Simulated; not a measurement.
Consider the ligand exchange at a Ge–C bond: `FB[CH2][GeH3]` + `NC(=O)S` → `O=C(S)[NH][GeH3]` + `CBF`.

Isolated molecules relaxed with PBE0-D4/def2-TZVP; ΔE leaves out vibrations. CCSD(T)/CBS adds triple-zeta CCSD(T) − MP2 to the extrapolated MP2 energy (def2 sets, frozen cores). This one scheme is used for every species. Functionals use def2-TZVPP. B3LYP here is the variant with VWN-RPA as its local correlation; programs differ in this. HSE06 is defined as in plane-wave codes. For Ge outer-core shells are correlated without core-valence functions, which leaves a few kJ/mol of doubt a bond. Scalar relativity is left out up to krypton. Each species was taken in one conformer, which may not be the lowest.

| level | ΔE (kJ/mol) | difference from CCSD(T)/CBS |
| --- | --- | --- |
| LDA (SPW92) | -21.5 | 6.4 |
| PBE-D4 | -22.6 | 5.3 |
| revPBE-D4 | -24.6 | 3.3 |
| BLYP-D4 | -29.4 | -1.5 |
| r2SCAN-D4 | -27.0 | 0.9 |
| B97M-V | -30.8 | -2.9 |
| PBE0-D4 | -23.9 | 4.0 |
| B3LYP-D4 | -29.7 | -1.8 |
| r2SCANh-D4 | -26.9 | 1.0 |
| r2SCAN0-D4 | -26.7 | 1.2 |
| HSE06-D4 | -23.7 | 4.2 |
| BHLYP-D4 | -32.2 | -4.3 |
| CAM-B3LYP-D4 | -31.7 | -3.8 |
| ωB97X-V | -30.3 | -2.4 |
| B2PLYP | -30.4 | -2.5 |
| revPBE | -21.0 | 6.9 |
| BLYP | -26.6 | 1.3 |
| r2SCAN | -26.5 | 1.4 |
| B3LYP | -27.6 | 0.3 |
| r2SCANh | -26.3 | 1.6 |
| r2SCAN0 | -26.2 | 1.7 |
| BHLYP | -30.6 | -2.7 |
| CAM-B3LYP | -30.3 | -2.4 |
| LC-ωPBE | -26.7 | 1.2 |
| RPA@PBE/def2-TZVPP | -31.1 | -3.2 |
| HF/def2-SVP | -42.9 | -15.0 |
| MP2/def2-SVP | -40.9 | -13.0 |
| CCSD/def2-SVP | -40.2 | -12.3 |
| CCSD(T)/def2-SVP | -40.4 | -12.5 |
| HF/def2-TZVPP | -36.1 | -8.2 |
| MP2/def2-TZVPP | -31.1 | -3.2 |
| SCS-MP2/def2-TZVPP | -33.3 | -5.4 |
| CCSD/def2-TZVPP | -30.1 | -2.2 |
| CCSD(T)/def2-TZVPP | -30.3 | -2.4 |
| HF/def2-QZVPP | -36.4 | -8.5 |
| MP2/def2-QZVPP | -29.8 | -1.9 |
| SCS-MP2/def2-QZVPP | -32.1 | -4.2 |
| HF/CBS(def2) | -36.4 | -8.5 |
| MP2/CBS(def2) | -28.6 | -0.7 |
| CCSD/CBS(def2) | -27.7 | 0.2 |
| CCSD(T)/CBS | -27.9 | 0 |

Problem. What do rigid-rotor, harmonic-oscillator terms from PBE0-D4/def2-TZVP frequencies (298.15 K, 1 bar) make of the CCSD(T)/CBS value? (An estimate is asked.)

Solution. The program gave: ΔZPE = -2.5 kJ/mol, ΔH = -29.6 kJ/mol, ΔS = -1 J/(mol·K), ΔG = -29.5 kJ/mol.

Largest T1 diagnostic among the species: 0.015.

In def2-TZVPP, CCSD(T) changes the Hartree–Fock value by +5.8 kJ/mol (the triples alone add −0.2 kJ/mol) and MP2 changes it by +5.0 kJ/mol. At CCSD(T), def2-SVP lies −12.5 kJ/mol from the extrapolated value and def2-TZVPP −2.4 kJ/mol. Leaving LDA and LC-ωPBE aside and taking each functional with its dispersion term where it has one, the values spread over 9.6 kJ/mol, from BHLYP-D4 to PBE-D4.

CCSD(T)/CBS has its own doubt, a few kJ/mol and more with outer-core shells, so smaller differences from it don't rank the levels.

Wall-clock times of runs on species here (7 to 10 atoms): revPBE-D4/def2-TZVPP single point (4 runs), 1.1 to 3.8 s each on 2 to 4 threads; PBE-D4/def2-TZVPP single point (4 runs), 1.8 to 3.3 s each on 2 to 4 threads; r2SCAN0-D4/def2-TZVPP single point (4 runs), 2 to 10 s each on 2 to 4 threads; r2SCANh-D4/def2-TZVPP single point (4 runs), 2.1 to 9.5 s each on 2 to 4 threads; CCSD(T)/def2-QZVPP single point, 14 s on one NVIDIA H100 GPU, with 2 threads; PBE0-D4/def2-TZVP vibrational analysis (4 runs), 48 s to 3.6 min each on 2 to 4 threads. They ran on various AMD EPYC and Arm Neoverse processors (where recorded). Some hosts and some GPUs were shared, and the program was a development build.
